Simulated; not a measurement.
Series ZnMeX: r2SCAN-D4/def2-TZVP single points on relaxed structures, gas phase. Core potentials for I, no spin–orbit coupling. Binding counts from free atoms in the multiplicity of their measured ground term, without zero-point energy. The structures are stationary points that may keep the symmetry of their start. Remarks come from the PBE and PBE0 runs and from stability tests at other levels; not every state was tested. HOMO above LUMO (over both spins in singlets and doublets, within one spin in higher multiplets; at PBE or PBE0), or a gap under 0.15 eV within one spin, warns that the state may not be the lowest or that an electron is smeared out.

| species | atoms | state | geometry | HOMO (eV) | LUMO (eV) | gap (eV) | vertical IE (eV) | vertical triplet (eV) | binding per atom (eV) | point group (within 0.1 Å) | remarks |
| --- | --- | --- | --- | --- | --- | --- | --- | --- | --- | --- | --- |
| ZnMeI (CH3IZn) | 6 | singlet | PBE0-D4/def2-TZVP | -6.71 | -1.16 | 5.55 | 9.66 | 5.27 | 3.01 | C3v | gap within one spin near zero at PBE or PBE0 (+1 doublet), gap within one spin near zero at PBE or PBE0 (triplet) |
| ZnMeBr (CH3BrZn) | 6 | singlet | PBE0-D4/def2-TZVP | -7.23 | -1.04 | 6.19 | 10.26 | 5.69 | 3.11 | C3v | gap within one spin near zero at PBE or PBE0 (+1 doublet), gap within one spin near zero at PBE or PBE0 (triplet) |
| ZnMeH (CH4Zn) | 6 | singlet | PBE-D4/def2-TZVP | -6.61 | -0.57 | 6.04 | 9.74 | 5.37 | 2.96 | C3v | – |
| ZnMeF (CH3FZn) | 6 | singlet | PBE-D4/def2-TZVP | -7.83 | -1.04 | 6.79 | 11.10 | 5.96 | 3.31 | C3v | gap within one spin near zero at PBE or PBE0 (+1 doublet), gap within one spin near zero at PBE or PBE0 (triplet) |
| ZnMe(CN) (C2H3NZn) | 7 | singlet | B3LYP-D4/def2-SVP | -7.80 | -1.73 | 6.07 | 10.69 | 5.60 | 3.86 | C3v | – |
| ZnMe(NH2) (CH5NZn) | 8 | singlet | r2SCAN-D4/def2-TZVP | -5.54 | -0.28 | 5.26 | 8.83 | 4.74 | 3.22 | – | – |
| ZnMe(OMe) (C2H6OZn) | 10 | singlet | PBE-D4/def2-SVP | -5.90 | -0.77 | 5.13 | 9.23 | 5.08 | 3.55 | – | gap within one spin near zero at PBE or PBE0 (+1 doublet), gap within one spin near zero at PBE or PBE0 (triplet) |
| ZnMe(vinyl) (C3H6Zn) | 10 | singlet | PBE-D4/def2-SVP | -6.36 | -1.27 | 5.08 | 9.10 | 3.79 | 3.71 | – | – |
| ZnMe(SMe) (C2H6SZn) | 10 | singlet | PBE-D4/def2-SVP | -5.58 | -1.02 | 4.56 | 8.58 | 4.26 | 3.44 | – | gap within one spin near zero at PBE or PBE0 (+1 doublet) |
| ZnMeEt (C3H8Zn) | 12 | singlet | r2SCAN-D4/def2-SVP | -5.90 | -0.33 | 5.56 | 8.64 | 4.99 | 3.62 | – | – |

**Question.** Estimate the rows for ZnMeCl (CH3ClZn) (singlet, B3LYP-D4/def2-TZVP geometry); ZnMe(CCH) (C3H4Zn) (singlet, B3LYP-D4/def2-SVP geometry); ZnMe(SiH3) (CH6SiZn) (singlet, PBE-D4/def2-SVP geometry); ZnMe(SeMe) (C2H6SeZn) (singlet, PBE-D4/def2-SVP geometry).

**Answer.** 
| species | atoms | state | geometry | HOMO (eV) | LUMO (eV) | gap (eV) | vertical IE (eV) | vertical triplet (eV) | binding per atom (eV) | point group (within 0.1 Å) | remarks |
| --- | --- | --- | --- | --- | --- | --- | --- | --- | --- | --- | --- |
| ZnMeCl (CH3ClZn) | 6 | singlet | B3LYP-D4/def2-TZVP | -7.60 | -1.01 | 6.59 | 10.57 | 5.80 | 3.18 | C3v | gap within one spin near zero at PBE or PBE0 (+1 doublet), gap within one spin near zero at PBE or PBE0 (triplet) |
| ZnMe(CCH) (C3H4Zn) | 8 | singlet | B3LYP-D4/def2-SVP | -6.86 | -1.09 | 5.77 | 9.82 | 4.67 | 3.87 | C3v | gap within one spin near zero at PBE or PBE0 (+1 doublet) |
| ZnMe(SiH3) (CH6SiZn) | 9 | singlet | PBE-D4/def2-SVP | -6.23 | -1.30 | 4.92 | 8.90 | 4.22 | 3.01 | – | – |
| ZnMe(SeMe) (C2H6SeZn) | 10 | singlet | PBE-D4/def2-SVP | -5.43 | -1.18 | 4.26 | 8.34 | 3.94 | 3.38 | – | gap within one spin near zero at PBE or PBE0 (+1 doublet) |

The gap (eV) runs from 4.26 (ZnMe(SeMe)) to 6.79 (ZnMeF). The vertical IE (eV) runs from 8.34 (ZnMe(SeMe)) to 11.10 (ZnMeF). The vertical triplet (eV) runs from 3.79 (ZnMe(vinyl)) to 5.96 (ZnMeF).

Cost: 70 of the runs behind this (inputs of 6 to 12 atoms) needed 0.8 to 84 s of wall time each (median 6 s), on 4 threads of various AMD EPYC, Arm Neoverse and Intel Xeon processors. Of these: PBE0-D4/def2-TZVP single point (14 runs, 6 to 12 atoms), 0.8 to 5.5 s each; r2SCAN-D4/def2-TZVP single point (42 runs, 6 to 12 atoms), 1.1 to 84 s each; PBE-D4/def2-TZVP relaxation (2 runs, 6 atoms), 4.5 to 11 s each; PBE0-D4/def2-TZVP relaxation (2 runs, 6 atoms), 6.5 to 11 s each; r2SCAN-D4/def2-SVP relaxation (12 atoms), 9.5 s; B3LYP-D4/def2-SVP relaxation (2 runs, 7 to 8 atoms), 21 to 31 s each. Launch command: `dft run in.yaml --threads 4 --pin off --events-out ev --progress --plain --max-ram 3916MiB`. This isn't a like-for-like benchmark. The hosts were shared, and the program was a development build.
